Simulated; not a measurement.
Q: Predict a relaxed structure of AlMe2I (C₂H₆AlI), charge 0, singlet, at PBE-D4/def2-SVP.

A: 
```tsv
atom	x (Å)	y (Å)	z (Å)
Al1	0.590	0.072	-0.100
C2	-0.624	1.464	-0.755
H3	-1.119	1.974	0.100
H4	-1.435	1.020	-1.371
H5	-0.110	2.237	-1.360
C6	0.015	-1.537	0.860
H7	-0.579	-2.192	0.187
H8	-0.650	-1.272	1.710
H9	0.862	-2.133	1.252
I10	3.049	0.367	-0.524
```
Point group C2 (tolerance 0.1 Å). This is one stationary point.

In the def2 sets I takes a core potential; there is no spin–orbit coupling.

Run time: the PBE-D4/def2-SVP relaxation behind this (10 atoms in its input) needed 9 s of wall time on 2 threads of AMD EPYC 7R13. The host was shared, so the time is rough. The program was a development build.
